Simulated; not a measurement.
Input (B3LYP-D3(BJ)/def2-TZVP):

Input:
```yaml
crystal:
  periodic: [false, false, false]
  atoms:
    - {symbol: Cl, position_ang: [-0.00000000, -0.00000000, -1.57411817]}
    - {symbol: H, position_ang: [0.00000000, 0.00000000, 0.00000000]}
    - {symbol: Cl, position_ang: [0.00000000, 0.00000000, 1.57411817]}
basis:
  gaussian:
    orbitals: def2-TZVP
hamiltonian:
  xc: b3lyp
  dispersion: d3bj
total_charge: -1
phonons: {temperatures: {t_min: 298.15, t_max: 298.15, t_step: 100}}
```

Output:

```
Functional definition: B3LYP
integrals: 0.02 GiB planned
570 factors; their error is unknown
mean field: 0.18 GiB planned
mean field evaluation 1: about -25065.9957 eV, gradient 1.1e1 eV
mean field evaluation 2: about -25066.0162 eV, gradient 1.0e1 eV
mean field evaluation 4: about -25066.2351 eV, gradient 2.3e-1 eV
mean field evaluation 8: about -25066.2957 eV, gradient 3.2e-3 eV
mean field -25066.29566663 eV, -921.1693752034 hartree, gradient 7.9e-5 eV, S^2 0.000000; 0 other end points of the search recorded, 0 dependent functions left out
the calculation of the forces begins
reference -25066.29584450 eV, -921.1693817399 hartree; 18, 18 occupied and 62, 62 virtual orbitals, 570 factors
these checks for a lower state are left out or cut short: stability, starts, cluster_reference, orbital_swaps, neighbouring_geometries, increment
integrals: 0.02 GiB planned
570 factors; their error is unknown
mean field: 0.18 GiB planned
mean field evaluation 16: about -25066.2957 eV, gradient 1.0e-6 eV
mean field -25066.29566467 eV, -921.1693751313 hartree, gradient 7.1e-7 eV, S^2 0.000000; 0 other end points of the search recorded, 0 dependent functions left out
the calculation of the forces begins
reference -25066.29584254 eV, -921.1693816678 hartree; 18, 18 occupied and 62, 62 virtual orbitals, 570 factors
these checks for a lower state are left out or cut short: stability, starts, cluster_reference, orbital_swaps, neighbouring_geometries, increment
integrals: 0.02 GiB planned
570 factors; their error is unknown
mean field: 0.18 GiB planned
mean field -25066.29566467 eV, -921.1693751313 hartree, gradient 7.1e-7 eV, S^2 0.000000; 0 other end points of the search recorded, 0 dependent functions left out
the calculation of the forces begins
reference -25066.29584254 eV, -921.1693816678 hartree; 18, 18 occupied and 62, 62 virtual orbitals, 570 factors
these checks for a lower state are left out or cut short: stability, starts, cluster_reference, orbital_swaps, neighbouring_geometries, increment
integrals: 0.02 GiB planned
570 factors; their error is unknown
mean field: 0.18 GiB planned
mean field evaluation 32: about -25066.2957 eV, gradient 7.1e-7 eV
mean field -25066.29566467 eV, -921.1693751313 hartree, gradient 7.1e-7 eV, S^2 0.000000; 0 other end points of the search recorded, 0 dependent functions left out
the calculation of the forces begins
reference -25066.29584254 eV, -921.1693816678 hartree; 18, 18 occupied and 62, 62 virtual orbitals, 570 factors
these checks for a lower state are left out or cut short: stability, starts, cluster_reference, orbital_swaps, neighbouring_geometries, increment
integrals: 0.02 GiB planned
570 factors; their error is unknown
mean field: 0.18 GiB planned
mean field -25066.29566467 eV, -921.1693751313 hartree, gradient 7.1e-7 eV, S^2 0.000000; 0 other end points of the search recorded, 0 dependent functions left out
the calculation of the forces begins
reference -25066.29584254 eV, -921.1693816678 hartree; 18, 18 occupied and 62, 62 virtual orbitals, 570 factors
these checks for a lower state are left out or cut short: stability, starts, cluster_reference, orbital_swaps, neighbouring_geometries, increment
integrals: 0.02 GiB planned
570 factors; their error is unknown
mean field: 0.18 GiB planned
mean field -25066.29558472 eV, -921.1693721930 hartree, gradient 2.3e-6 eV, S^2 0.000000; 0 other end points of the search recorded, 0 dependent functions left out
the calculation of the forces begins
reference -25066.29576255 eV, -921.1693787282 hartree; 18, 18 occupied and 62, 62 virtual orbitals, 570 factors
these checks for a lower state are left out or cut short: stability, starts, cluster_reference, orbital_swaps, neighbouring_geometries, increment
integrals: 0.02 GiB planned
570 factors; their error is unknown
mean field: 0.18 GiB planned
mean field -25066.29570193 eV, -921.1693765006 hartree, gradient 2.8e-6 eV, S^2 0.000000; 0 other end points of the search recorded, 0 dependent functions left out
the calculation of the forces begins
reference -25066.29587984 eV, -921.1693830384 hartree; 18, 18 occupied and 62, 62 virtual orbitals, 570 factors
these checks for a lower state are left out or cut short: stability, starts, cluster_reference, orbital_swaps, neighbouring_geometries, increment
integrals: 0.02 GiB planned
570 factors; their error is unknown
mean field: 0.18 GiB planned
mean field -25066.29565870 eV, -921.1693749117 hartree, gradient 1.6e-6 eV, S^2 0.000000; 0 other end points of the search recorded, 0 dependent functions left out
the calculation of the forces begins
reference -25066.29583657 eV, -921.1693814482 hartree; 18, 18 occupied and 62, 62 virtual orbitals, 570 factors
these checks for a lower state are left out or cut short: stability, starts, cluster_reference, orbital_swaps, neighbouring_geometries, increment
integrals: 0.02 GiB planned
570 factors; their error is unknown
mean field: 0.18 GiB planned
mean field evaluation 64: about -25066.2957 eV, gradient 3.6e-5 eV
mean field -25066.29565870 eV, -921.1693749117 hartree, gradient 1.6e-6 eV, S^2 0.000000; 0 other end points of the search recorded, 0 dependent functions left out
the calculation of the forces begins
reference -25066.29583657 eV, -921.1693814482 hartree; 18, 18 occupied and 62, 62 virtual orbitals, 570 factors
these checks for a lower state are left out or cut short: stability, starts, cluster_reference, orbital_swaps, neighbouring_geometries, increment
integrals: 0.02 GiB planned
570 factors; their error is unknown
mean field: 0.18 GiB planned
mean field -25066.29565870 eV, -921.1693749117 hartree, gradient 1.6e-6 eV, S^2 0.000000; 0 other end points of the search recorded, 0 dependent functions left out
the calculation of the forces begins
reference -25066.29583657 eV, -921.1693814482 hartree; 18, 18 occupied and 62, 62 virtual orbitals, 570 factors
these checks for a lower state are left out or cut short: stability, starts, cluster_reference, orbital_swaps, neighbouring_geometries, increment
integrals: 0.02 GiB planned
570 factors; their error is unknown
mean field: 0.18 GiB planned
mean field -25066.29565870 eV, -921.1693749117 hartree, gradient 1.6e-6 eV, S^2 0.000000; 0 other end points of the search recorded, 0 dependent functions left out
the calculation of the forces begins
reference -25066.29583657 eV, -921.1693814482 hartree; 18, 18 occupied and 62, 62 virtual orbitals, 570 factors
these checks for a lower state are left out or cut short: stability, starts, cluster_reference, orbital_swaps, neighbouring_geometries, increment
integrals: 0.02 GiB planned
570 factors; their error is unknown
mean field: 0.18 GiB planned
mean field -25066.29565953 eV, -921.1693749425 hartree, gradient 1.8e-6 eV, S^2 0.000000; 0 other end points of the search recorded, 0 dependent functions left out
the calculation of the forces begins
reference -25066.29583740 eV, -921.1693814790 hartree; 18, 18 occupied and 62, 62 virtual orbitals, 570 factors
these checks for a lower state are left out or cut short: stability, starts, cluster_reference, orbital_swaps, neighbouring_geometries, increment
integrals: 0.02 GiB planned
570 factors; their error is unknown
mean field: 0.18 GiB planned
mean field -25066.29565953 eV, -921.1693749425 hartree, gradient 1.8e-6 eV, S^2 0.000000; 0 other end points of the search recorded, 0 dependent functions left out
the calculation of the forces begins
reference -25066.29583740 eV, -921.1693814790 hartree; 18, 18 occupied and 62, 62 virtual orbitals, 570 factors
Total energy: -25066.36928087 eV, -921.1720804767 hartree
Atom 0 at    -0.000000    -0.000000    -1.574118 Å, force     0.000000    -0.000000     0.000006 eV/Å
Atom 1 at     0.000000     0.000000     0.000000 Å, force    -0.000000     0.000000     0.000000 eV/Å
Atom 2 at     0.000000     0.000000     1.574118 Å, force     0.000000    -0.000000    -0.000006 eV/Å
Dipole moment:    -0.000000     0.000000     0.000000 e Å
Vibrations: 325.67 788.94 833.61 833.61 cm⁻¹, zero-point energy 0.172451 eV
```

It need not be the lowest isomer of its formula.
